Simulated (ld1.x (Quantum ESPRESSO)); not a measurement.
The numbers below are computed, except where a source is named.
**Hardness and transferability of assorted potentials**

Generated with ld1.x 7.5 (TM, RRKJ, ultrasoft, PAW), atompaw 4.2 or ONCVPSP 4.0.1. The cutoff is in Ry: for ld1.x and atompaw files where the sum of valence levels is converged to 10 mRy in a Bessel basis, for ONCV files where the hardest occupied wave has 1 mHa per electron of residual kinetic energy. The error is the largest all-electron minus pseudo excitation energy over each file’s own four to seven test configurations (ionisations up to +4, promotions, holes and added fractions of an electron), all of which were solved. The labels leave out finer settings (local radius, basis sizes, second energies), which also bear on the numbers. Spin-polarised tests are not counted. The rows are a selection from randomly drawn settings: files with unsolved tests, undetermined cutoffs or missed reference levels are left out.

A true bound ghost makes a file unfit for plane-wave use even where its test errors are small: the radial tests pick states by their node count and pass the ghost by.

```csv
element,potential,cutoff (Ry),largest error (meV),bound ghosts
P,"ultrasoft, PBE, scalar-relativistic, rc 1.55/1.92 (sp), local smoothed, core correction no, reference 3s2 3p2.5",15,+106,none
V,"TM, BP86, scalar-relativistic, rc 2.90/2.75/1.85 (spd), local s, core correction yes, reference 3d3 4s1 4p1",70,-393,none
Rh,"RRKJ, PBE, scalar-relativistic, rc 1.65/0.95/1.20 (spd), local s, core correction yes, reference 4p6 4d6 5s0 5p0",140,-543,s
Pr,"TM, PBE, scalar-relativistic, rc 2.70/2.95/2.05/1.80 (spdf), local d, core correction yes, reference 4f2 5p6 5d1 6s2 6p0",110,+564,s
Bi,"TM semilocal, PBE, scalar-relativistic, rc 1.70/2.50/1.70 (spd), local d, core correction no, reference 5d10 6s2 6p3",60,-82,none
At,"TM semilocal, PBE, scalar-relativistic, rc 1.85/1.60/1.35 (spd), local d, core correction no, reference 5d10 6s2 6p5",90,+222,none
```

(1) Fill in the row for Ge: ultrasoft, LDA (PZ), fully relativistic, rc 1.70/2.15/1.90 (spd), local smoothed, core correction yes, reference 4s2 4p2.

Results:

(1) cutoff 10 Ry, largest error -297 meV, bound ghosts: none.

Run times: 7 timed runs behind this needed 0.85 to 2.8 s of wall time each (median 1.3 s), on one thread (processor not recorded).
